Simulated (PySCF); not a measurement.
**Structure elucidation problem**

Molecular formula: C3H10OSi4. Simulated spectra:

1H NMR (600 MHz, computed): δ 13.17 (d, 1H), 7.45 (m, 1H), 6.47 (m, 1H), 6.27 (m, 1H), 5.13 (m, 1H), 4.92 (m, 1H), 4.24 (m, 2H), 4.10 (m, 2H).

13C{1H} NMR (computed): δ 261.0 (CH), 141.7 (CH2), 139.5 (CH).

[PySCF: PBE0/pcSseg-1 with gauge-including orbitals; GFN2-xTB structure; one averaged value for each set of equivalent atoms; one computed conformer; gas phase; non-relativistic]

Shifts are taken against calculated references (same method and geometry level): TMS for 1H and 13C.

Q: Which of these isomers gave the spectra?
A. C#C[Si@@H]1[SiH2][SiH2][Si@@H]1OC
B. CC#C[Si@H]1[SiH2][Si@@H](O)[SiH2]1
C. C=C[Si@H]1[SiH2][Si@@H](C=O)[SiH2]1
D. C=C(C=O)[SiH]1[SiH2][SiH2][SiH2]1
E. C#C[Si@@H]1[SiH2][SiH2][Si@H]1OC
F. C#C[Si@@]1(C)[SiH2][SiH2][Si@H]1O

A: C. 

1. Rings plus π bonds: 3 (1 ring in the answer).
2. 3 carbon signals for 3 carbons: no two carbons are equivalent.
3. Carbon types of the structure: 2 × CH, 1 × CH2, leaving 6 H on heteroatoms.
4. δC 261.0: carbonyl carbon.
5. δC 141.7: terminal =CH2 carbon; as expected for a trigonal carbon in a double bond.
6. δC 139.5: alkene CH; an sp2 carbon of a C=C bond.
7. δH 13.17: hydrogen on a carbonyl carbon.
8. δH 6.47, 6.27: hydrogen on a terminal =CH2 carbon; attached to an sp2 carbon and in the plane of the double bond.

The others: C#C[Si@@H]1[SiH2][SiH2][Si@@H]1OC has carbons computed at 110.3, 85.5, 54.7, with a different DEPT pattern; C=C(C=O)[SiH]1[SiH2][SiH2][SiH2]1 has carbons computed at 205.8, 164.2, 155.8, with a different DEPT pattern; C#C[Si@@]1(C)[SiH2][SiH2][Si@H]1O would give 7 signals for carbon-bound and other non-exchanging H, not 8; C#C[Si@@H]1[SiH2][SiH2][Si@H]1OC has carbons computed at 110.5, 84.2, 55.2, with a different DEPT pattern; CC#C[Si@H]1[SiH2][Si@@H](O)[SiH2]1 would give 5 signals for carbon-bound and other non-exchanging H, not 8.

Shifts are as computed. Against solution values, carbons near 30 ppm lie about +3 ppm off and those near 130 ppm about +5 ppm. Of 1211 compounds with measured shifts, 218 miss one by over three times the rms of a fit or turn the order of signals round; such compounds aren't used in these exercises. No couplings were computed; multiplicities are counted from neighbouring protons, with m where these are inequivalent, close in shift, in a saturated or five-membered ring or joined by F or P, and br s for small geminal =CH2 splittings.

Cost: 6 timed runs behind this (PBE0/pcSseg-1 NMR shielding; inputs of 18 atoms) took 42 s to 2.8 min of wall time each (median 89 s), on one thread of various Intel Xeon processors. The hosts were shared with other jobs.
